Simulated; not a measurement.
Reactions of C$_{4}$H$_{11}$InO$_{3}$ (`C[O][In]([OH])[O]C(C)C`).

Computed with an electronic-structure code on PBE0-D4/def2-TZVP structures; ΔE is electronic, products minus reactants. CCSD(T)/CBS is the MP2 limit (def2-TZVPP, def2-QZVPP) plus CCSD(T) − MP2 in def2-TZVPP, frozen cores. DFT in def2-TZVPP. def2 core potentials past Kr. For Br, Ga, Ge, In outer-core shells are correlated without core-valence functions, which leaves a few kJ/mol of doubt a bond. Scalar relativity is left out up to krypton. One conformer a species, not always the lowest.

| reaction | CCSD(T)/CBS(def2) (kJ/mol) |
| --- | --- |
| `C[O][In]([OH])[O]C(C)C` + `[F][GaH][O][SiH3]` → `C[O][In]([OH])[O][SiH3]` + `CC(C)[O][GaH][F]` | 2 |
| `C[O][In]([OH])[O]C(C)C` + `[OH][Ge][Br]` → `C[O][In]([OH])[Br]` + `CC(C)[O][Ge][OH]` | -57 |
| `C[O][In]([OH])[O]C(C)C` + `[NH2][Al]([F])[F]` → `CC(C)[NH][Al]([F])[F]` + `C[O][In]([OH])[OH]` | 3 |
| `C[O][In]([OH])[O]C(C)C` + `O[SiH](F)F` → `CC(C)O[SiH](F)F` + `C[O][In]([OH])[OH]` | ? |

**Question.** Fill in the missing values. (Best estimate.)

**Answer.** The program gave: `C[O][In]([OH])[O]C(C)C` + `O[SiH](F)F` → `CC(C)O[SiH](F)F` + `C[O][In]([OH])[OH]`: +8.0 kJ/mol.

Largest T1 diagnostic: 0.017, for `C[O][In]([OH])[OH]`.

Wall-clock times of runs on species here: PBE0-D4/def2-TZVP vibrational analysis (4 runs), 30 to 62 s each. They ran on 2 to 4 threads of AMD EPYC 7R13 or Arm Neoverse V1 (where recorded), plus one NVIDIA H100 GPU for one of the runs. Some shared hosts and GPUs; development build.
